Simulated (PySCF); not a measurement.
C2H8N2OSi2.
Bonds: C1–O2, O2–Si3, Si3–N4, N4–Si5, Si5–C6, C6–N7 (triple). Hydrogens: H8, H9, H10 on C1; H11, H12 on Si3; H13 on N4; H14, H15 on Si5.

The same species was optimised twice, with GFN2-xTB and with PBE0-D3(BJ)/def2-SVP (PySCF), and the same property calculations (PySCF, gas phase) were run on both structures.

```json
{"coordinate": "O2–Si3 (Å)", "GFN2-xTB": "1.617", "PBE0-D3(BJ)/def2-SVP": "1.656", "change": "+0.039"}
{"coordinate": "C6≡N7 (Å)", "GFN2-xTB": "1.145", "PBE0-D3(BJ)/def2-SVP": "1.159", "change": "+0.014"}
{"coordinate": "Si3–N4 (Å)", "GFN2-xTB": "1.724", "PBE0-D3(BJ)/def2-SVP": "1.736", "change": "+0.012"}
{"coordinate": "C1–O2 (Å)", "GFN2-xTB": "1.392", "PBE0-D3(BJ)/def2-SVP": "1.400", "change": "+0.008"}
{"coordinate": "N4–Si5 (Å)", "GFN2-xTB": "1.717", "PBE0-D3(BJ)/def2-SVP": "1.725", "change": "+0.008"}
{"coordinate": "Si5–C6 (Å)", "GFN2-xTB": "1.869", "PBE0-D3(BJ)/def2-SVP": "1.862", "change": "-0.007"}
{"coordinate": "Si3–N4–Si5 (°)", "GFN2-xTB": "125.9", "PBE0-D3(BJ)/def2-SVP": "132.4", "change": "+6.5"}
{"coordinate": "O2–Si3–N4 (°)", "GFN2-xTB": "101.1", "PBE0-D3(BJ)/def2-SVP": "103.1", "change": "+2.0"}
{"coordinate": "N4–Si5–C6 (°)", "GFN2-xTB": "104.5", "PBE0-D3(BJ)/def2-SVP": "106.0", "change": "+1.5"}
{"coordinate": "C1–O2–Si3 (°)", "GFN2-xTB": "126.9", "PBE0-D3(BJ)/def2-SVP": "126.0", "change": "-0.9"}
{"coordinate": "Si5–C6–N7 (°)", "GFN2-xTB": "179.4", "PBE0-D3(BJ)/def2-SVP": "179.4", "change": "0.0"}
{"coordinate": "C1–O2–Si3–N4 (°)", "GFN2-xTB": "180", "PBE0-D3(BJ)/def2-SVP": "180", "change": "0"}
{"coordinate": "O2–Si3–N4–Si5 (°)", "GFN2-xTB": "-179", "PBE0-D3(BJ)/def2-SVP": "-178", "change": "+1"}
{"coordinate": "Si3–N4–Si5–C6 (°)", "GFN2-xTB": "180", "PBE0-D3(BJ)/def2-SVP": "180", "change": "0"}
```

Rotational constants: A = 5437, B = 663.3, C = 601.7 MHz (GFN2-xTB) against A = 5084, B = 647.9, C = 584.7 MHz (PBE0-D3(BJ)/def2-SVP).

On the GFN2-xTB structure: lowest singlet, TDDFT (eV) 5.60 [B3LYP/def2-SVPD]; lowest triplet, Tamm–Dancoff (eV) 5.35 [B3LYP/def2-SVPD]; isotropic polarisability (au) 88.8 [B3LYP/def2-SVPD]; HOMO (eV) -7.68 [B3LYP/def2-SVPD]; LUMO (eV) -1.02 [B3LYP/def2-SVPD]; dipole (D) 4.68 [B3LYP/def2-SVPD]; HOMO (eV) -7.88 [PBE0/pcSseg-1]; LUMO (eV) -0.68 [PBE0/pcSseg-1]; dipole (D) 4.73 [PBE0/pcSseg-1]; GIAO shielding of C1 (ppm) 134.5 [PBE0/pcSseg-1]; GIAO shielding of O2 (ppm) 335.2 [PBE0/pcSseg-1]; GIAO shielding of Si3 (ppm) 373.1 [PBE0/pcSseg-1]; GIAO shielding of N4 (ppm) 259.1 [PBE0/pcSseg-1]; GIAO shielding of Si5 (ppm) 414.6 [PBE0/pcSseg-1]; GIAO shielding of C6 (ppm) 62.4 [PBE0/pcSseg-1]; GIAO shielding of N7 (ppm) -94.6 [PBE0/pcSseg-1].

What do these properties become on the PBE0-D3(BJ)/def2-SVP structure?

| property | level | on GFN2-xTB | on PBE0-D3(BJ)/def2-SVP | change |
| --- | --- | --- | --- | --- |
| lowest singlet, TDDFT (eV) | B3LYP/def2-SVPD | 5.60 | 5.68 | +0.08 |
| lowest triplet, Tamm–Dancoff (eV) | B3LYP/def2-SVPD | 5.35 | 5.43 | +0.08 |
| isotropic polarisability (au) | B3LYP/def2-SVPD | 88.8 | 91.4 | +2.6 |
| HOMO (eV) | B3LYP/def2-SVPD | -7.68 | -7.78 | -0.10 |
| LUMO (eV) | B3LYP/def2-SVPD | -1.02 | -1.08 | -0.06 |
| dipole (D) | B3LYP/def2-SVPD | 4.68 | 4.46 | -0.22 |
| energy, GFN2-xTB geometry as zero (kcal/mol) | B3LYP/def2-SVPD | 0.0 | -3.4 | -3.4 |
| HOMO (eV) | PBE0/pcSseg-1 | -7.88 | -7.98 | -0.10 |
| LUMO (eV) | PBE0/pcSseg-1 | -0.68 | -0.75 | -0.07 |
| dipole (D) | PBE0/pcSseg-1 | 4.73 | 4.50 | -0.23 |
| energy, GFN2-xTB geometry as zero (kcal/mol) | PBE0/pcSseg-1 | 0.0 | -2.3 | -2.3 |
| GIAO shielding of C1 (ppm) | PBE0/pcSseg-1 | 134.5 | 132.1 | -2.4 |
| GIAO shielding of O2 (ppm) | PBE0/pcSseg-1 | 335.2 | 329.6 | -5.6 |
| GIAO shielding of Si3 (ppm) | PBE0/pcSseg-1 | 373.1 | 371.3 | -1.8 |
| GIAO shielding of N4 (ppm) | PBE0/pcSseg-1 | 259.1 | 258.7 | -0.4 |
| GIAO shielding of Si5 (ppm) | PBE0/pcSseg-1 | 414.6 | 416.2 | +1.6 |
| GIAO shielding of C6 (ppm) | PBE0/pcSseg-1 | 62.4 | 58.8 | -3.6 |
| GIAO shielding of N7 (ppm) | PBE0/pcSseg-1 | -94.6 | -105.3 | -10.7 |

The heavy atoms differ by 0.063 Å rms after alignment. Among bonds between heavy atoms O2–Si3 changes most (+0.039 Å). Changes are differences of the printed values. Neither structure is proved a minimum here.

Conformer computed: `[CH3:1][O:2][SiH2:3][NH:4][SiH2:5][C:6]#[N:7]`: C1–O2–Si3–N4 180°, O2–Si3–N4–Si5 -178°, Si3–N4–Si5–C6 180°.

Wall time of the runs with 15 atoms in the input: PBE0/pcSseg-1 NMR shielding (2 runs), 21 to 24 s each; PBE0-D3(BJ)/def2-SVP geometry optimisation, 42 s; TDDFT B3LYP/def2-SVPD (2 runs), 33 s to 2.4 min each. They ran on one thread (processor not recorded). This isn't a like-for-like benchmark.
